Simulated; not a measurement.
Species: Fl I. Configuration: [Rn] 5f14 6d10 7s2 7p1 7d1 (a chosen configuration; the ground configuration is not known). All-electron calculation, scalar-relativistic Kohn-Sham, RPBE, spin-polarised, spherical densities, finite nucleus; open shells are filled with parallel spins first (spin-orbit coupling, left out, can overturn this in heavy ions); Fermi nuclear charge, rms radius 6.1 fm (estimated from 0.836 A^(1/3) + 0.57 fm). Program: a radial shooting solver on a logarithmic mesh with Libxc functionals.

Normalised radial functions P(r) = r R(r), r in bohr:

r          7s down    7p up
0.0007464   0.0562   0.0013
0.00107     0.0654   0.0022
0.001521    0.0737   0.0038
0.002163    0.0796   0.0063
0.0031      0.0804   0.0106
0.004409    0.0720   0.0173
0.006268    0.0500   0.0273
0.008913    0.0111   0.0412
0.01278    -0.0435   0.0580
0.01817    -0.0951   0.0710
0.02583    -0.1109   0.0682
0.03702    -0.0496   0.0320
0.05264     0.0776  -0.0375
0.07485     0.1560  -0.0952
0.1064      0.0360  -0.0568
0.1526     -0.1882   0.0823
0.2169     -0.1080   0.1186
0.3084      0.2391  -0.0714
0.4421      0.1440  -0.1768
0.6286     -0.3532   0.0798
0.8939     -0.2687   0.2893
1.271       0.4216   0.0509
1.822       0.8173  -0.4040
2.59        0.6084  -0.6276
3.683       0.2482  -0.5207
5.279       0.0491  -0.2595
7.507       0.0041  -0.0803
10.67       0.0001  -0.0135
15.18       0.0000  -0.0008
21.75       0.0000  0.0000
30.93       0.0000  0.0000

7s down: eigenvalue -18.751 eV, 6 radial nodes at r = 0.00965, 0.0430, 0.112, 0.242, 0.490, 1.04 bohr, <r> = 2.13 bohr, 90 % of the charge inside 3.07 bohr. 7p up: eigenvalue -6.165 eV, 5 radial nodes at r = 0.0441, 0.125, 0.277, 0.579, 1.32 bohr, <r> = 3.26 bohr, 90 % of the charge inside 4.85 bohr.

The run behind this needed 0.59 s (wall time) on one thread (processor not recorded).
